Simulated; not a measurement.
Reactions of C2H9AlN2 (`C[CH2][Al]([NH2])[NH2]`).

Calculated with an electronic-structure code (gas phase, PBE0-D4/def2-TZVP geometries, no zero-point term in ΔE). CBS: MP2 limit from def2 TZ/QZ plus the TZ coupled-cluster correction, frozen cores. This one scheme is used for every species. DFT in def2-TZVPP. For Ga outer-core shells are correlated without core-valence functions, which leaves a few kJ/mol of doubt a bond. Scalar relativity is left out up to krypton. Each species was taken in one conformer, which may not be the lowest.

```json
{"reaction": "`C[CH2][Al]([NH2])[NH2]` + `COC=O` → `CCC(=O)OC` + `[NH2][AlH][NH2]`", "PBE0-D4 (kcal/mol)": "-1.5", "PBE-D4 (kcal/mol)": "-0.5"}
{"reaction": "`C[CH2][Al]([NH2])[NH2]` + `C[O][GaH][OH]` → `C[O][GaH][O]C` + `[CH3][Al]([NH2])[NH2]`", "PBE0-D4 (kcal/mol)": "9.9", "PBE-D4 (kcal/mol)": "9.5"}
{"reaction": "`C[CH2][Al]([NH2])[NH2]` + `C=CN[SiH2]Cl` → `C=CN(C)[SiH2]Cl` + `[CH3][Al]([NH2])[NH2]`", "PBE0-D4 (kcal/mol)": "0.8", "PBE-D4 (kcal/mol)": "0.6"}
{"reaction": "`C[CH2][Al]([NH2])[NH2]` + `[SiH3][SiH3]` → `[NH2][Al]([NH2])[SiH2][SiH3]` + `CC`", "PBE0-D4 (kcal/mol)": "-10.3", "PBE-D4 (kcal/mol)": "-10.7"}
{"reaction": "`C[CH2][Al]([NH2])[NH2]` + `CBN` → `CCCBN` + `[NH2][AlH][NH2]`", "PBE0-D4 (kcal/mol)": "9.4", "PBE-D4 (kcal/mol)": "9.8"}
```

Q: Give the CCSD(T)/CBS values in the same order. (Estimate.)

A: The calculation gave: -1.4, 10.5, 0.6, -7.9, 9.0 kcal/mol.

Largest T1 diagnostic: 0.015, for `COC=O`.

Wall-clock times of runs on species here (8 to 15 atoms): PBE-D4/def2-TZVPP single point (14 runs), 0.75 to 6.5 s each on 2 to 4 threads; PBE0-D4/def2-TZVP vibrational analysis (13 runs), 20 s to 3.3 min each on 2 to 4 threads, plus one NVIDIA H100 GPU for 3 of the runs. They ran on various AMD EPYC, Arm Neoverse and Intel Xeon processors (where recorded). Some hosts and some GPUs were shared, and the program was a development build.
